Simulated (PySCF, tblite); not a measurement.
Isomers of C3H7NO2Si. Calculated harmonic vibrations of the isolated species, GFN2-xTB (tblite), most abundant isotopes, no scaling. Errors from tens to a few hundred cm⁻¹ against measured bands are possible. Modes of hydrogen on silicon can be 10 to 20 % off. One conformer each.

Electronic energies: PBE0/pcSseg-1 single points on the GFN2-xTB geometries (PySCF, gas phase).

| SMILES | electronic energy, lowest = 0 (kJ/mol) |
| --- | --- |
| C=C1CO[Si@H](N)O1 | 0.0 |
| C=NC(=C)O[SiH2]O | 147.3 |
| C=NC(=O)CO[SiH3] | 242.5 |
| CC(=O)[SiH2]NC=O | 124.8 |

How do GFN2-xTB zero-point energies change the relative energies?

```tsv
SMILES	ZPE (kJ/mol)	of it from modes above 1550 cm⁻¹	electronic (kJ/mol)	with ZPE, lowest = 0 (kJ/mol)	lowest mode (cm⁻¹)	rings
C=C1CO[Si@H](N)O1	267.7	138.8	0.0	0.0	83	1
CC(=O)[SiH2]NC=O	254.4	140.0	124.8	111.5	49	0
C=NC(=C)O[SiH2]O	252.2	143.2	147.3	131.8	59	0
C=NC(=O)CO[SiH3]	248.3	132.1	242.5	223.1	50	0
```

The zero-point energies span 19.4 kJ/mol, from `C=NC(=O)CO[SiH3]` to `C=C1CO[Si@H](N)O1`. The order is unchanged.

And how do the electronic energies of GFN2-xTB itself compare?

`C=C1CO[Si@H](N)O1` 0.0; `CC(=O)[SiH2]NC=O` 231.6; `C=NC(=C)O[SiH2]O` 98.4; `C=NC(=O)CO[SiH3]` 188.0 kJ/mol, lowest = 0. Against the energies above, taken from the same isomer `C=C1CO[Si@H](N)O1`, the largest difference is 106.8 kJ/mol.

What do entropy and thermal enthalpy add at 298.15 K and 1 bar (rigid rotor, harmonic oscillator, one conformer each)?

```json
{"SMILES": "C=C1CO[Si@H](N)O1", "point group": "C1", "symmetry number": "1", "S (J/(mol K))": "368.2", "H − H(0) (kJ/mol)": "23.82", "ZPE + H − H(0) − TS (kJ/mol)": "181.8"}
{"SMILES": "CC(=O)[SiH2]NC=O", "point group": "Cs", "symmetry number": "1", "S (J/(mol K))": "403.6", "H − H(0) (kJ/mol)": "27.44", "ZPE + H − H(0) − TS (kJ/mol)": "161.5"}
{"SMILES": "C=NC(=C)O[SiH2]O", "point group": "C1", "symmetry number": "1", "S (J/(mol K))": "391.4", "H − H(0) (kJ/mol)": "26.58", "ZPE + H − H(0) − TS (kJ/mol)": "162.1"}
{"SMILES": "C=NC(=O)CO[SiH3]", "point group": "C1", "symmetry number": "1", "S (J/(mol K))": "387.4", "H − H(0) (kJ/mol)": "25.71", "ZPE + H − H(0) − TS (kJ/mol)": "158.6"}
```

Wall times with 14 atoms in the input: PBE0/pcSseg-1 NMR shielding in PySCF (4 runs), 21 to 38 s each. They ran on one thread of various Arm Neoverse processors. The hosts were shared with other jobs.
